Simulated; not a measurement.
BeMe(C6F5) (C7H3BeF5). Total charge 0; singlet. Geometry r2SCAN-D4/def2-SVP, basis def2-TZVP.

```tsv
run	HOMO (eV)	LUMO (eV)
A	-7.49	-1.60
B	-6.52	-2.62
C	-6.16	-2.21
D	-6.26	-2.33
E	-6.50	-2.18
```

The runs used LDA (SPW92), PBE, PBE0, r2SCAN, revPBE. Estimate which is which.

A PBE0 (25 % exact exchange); B LDA (SPW92) (0 % exact exchange); C revPBE (0 % exact exchange); D PBE (0 % exact exchange); E r2SCAN (0 % exact exchange). Exact exchange lowers occupied and raises empty levels; among semilocal functionals meta-GGAs tend to open the gap a little, and such runs are hard to tell apart. The gap grows from 3.90 eV (LDA (SPW92)) to 5.89 eV (PBE0).

Cost: 5 timed runs behind this (inputs of 16 atoms) took 8 to 39 s of wall time each (median 14 s), on 6 threads of AMD EPYC. Of these: r2SCAN-D4/def2-TZVP single point, 21 s. The hosts were shared, and the program was a development build.
